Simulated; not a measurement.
Start from `BC1(F)C=C1` and change one atom or group to get `CC1(F)C=C1`.

PBE0-D4/def2-TZVP geometries, multiplicity 1.

| property | `BC1(F)C=C1` |
| --- | --- |
| HOMO–LUMO gap (B3LYP/def2-TZVPP) / eV | 6.22 |
| LUMO energy (PBE/def2-TZVPP) / eV | -2.66 |
| size of the dipole moment (B3LYP/def2-TZVPP) / D | 2.40 |
| HOMO–LUMO gap (PBE0/def2-TZVPP) / eV | 6.67 |
| size of the dipole moment (PBE/def2-TZVPP) / D | 2.36 |
| LUMO energy (PBE0/def2-TZVPP) / eV | -1.68 |

What does the change do to each property? (Best estimate.)

Computed: 
| property | `CC1(F)C=C1` | shift |
| --- | --- | --- |
| HOMO–LUMO gap (B3LYP/def2-TZVPP) / eV | 7.36 | 1.14 |
| LUMO energy (PBE/def2-TZVPP) / eV | -1.33 | 1.33 |
| size of the dipole moment (B3LYP/def2-TZVPP) / D | 2.18 | -0.22 |
| HOMO–LUMO gap (PBE0/def2-TZVPP) / eV | 7.83 | 1.16 |
| size of the dipole moment (PBE/def2-TZVPP) / D | 2.04 | -0.32 |
| LUMO energy (PBE0/def2-TZVPP) / eV | -0.25 | 1.43 |

With PBE0 the HOMO rises by 0.28 eV and the LUMO rises by 1.43 eV, so the gap widens by about 1.15 eV. PBE moves the HOMO by 0.44 eV and ωB97M-V by 0.25 eV. The zero-point energy changes by 46.6 kJ/mol with +3 modes. Dipoles are sizes alone; their direction can turn.

B3LYP here is the variant with VWN-RPA as its local correlation; programs differ in this.

Positive LUMOs are unbound, so they and the gaps depend on the basis.

Wall times of runs on species here (9 to 10 atoms): PBE0-D4/def2-TZVPP single point (2 runs), 2.7 to 4 s each; B97M-V/def2-TZVPP single point (2 runs), 7.5 to 14 s each; PBE0-D4/def2-TZVP relaxation (2 runs), 30 s each; PBE0-D4/def2-TZVP vibrational analysis (2 runs), 2.1 to 3.4 min each. They ran on 2 threads of Arm Neoverse V1 or Intel Xeon at 2.6 GHz. The hosts were shared with other jobs. The program was a development build.
